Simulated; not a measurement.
Results of a calculation; reference values are marked as such.
Species: Gd2.25+. Configuration: [Xe] 4f(up 3.5, down 3.5) 5d(up 0.5, down 0.25) (fractional occupations, a model configuration). Code: a radial shooting solver on a logarithmic mesh with Libxc functionals. Model: scalar-relativistic Kohn-Sham, BLYP, spin-polarised, spherical densities, finite nucleus; Fermi nuclear charge, rms radius 5.1569 fm.

Unscreened Slater integrals over Kohn-Sham orbitals (hartree). They are taken over the spin-up orbitals.

F0(5d,5d): 0.38849
F2(5d,5d): 0.20153
F4(5d,5d): 0.13247
F0(5d,4f): 0.49722
F2(5d,4f): 0.12404
F4(5d,4f): 0.060886
G1(5d,4f): 0.062220
G3(5d,4f): 0.048774
G5(5d,4f): 0.036751
F0(5d,5p): 0.45451
F2(5d,5p): 0.21485
G1(5d,5p): 0.24840
G3(5d,5p): 0.15270
F0(4f,4f): 1.0864
F2(4f,4f): 0.50860
F4(4f,4f): 0.31757
F6(4f,4f): 0.22804
F0(4f,5p): 0.69513
F2(4f,5p): 0.24243
G2(4f,5p): 0.12979
G4(4f,5p): 0.099426
F0(5p,5p): 0.58151
F2(5p,5p): 0.31311

Derived for the open shells (J is the average intra-shell exchange parameter used in DFT+U). 4f: F4/F2 = 0.624, F6/F2 = 0.448, J = (286 F2 + 195 F4 + 250 F6)/6435 = 0.04109 hartree. 5d: Racah B = F2/49 - 5 F4/441 = 0.002611 hartree, C = 35 F4/441 = 0.01051 hartree, C/B = 4.03, F4/F2 = 0.657, J = (F2 + F4)/14 = 0.02386 hartree.

Time and hardware: the run behind this took 0.35 s of wall time on one thread (processor not recorded).
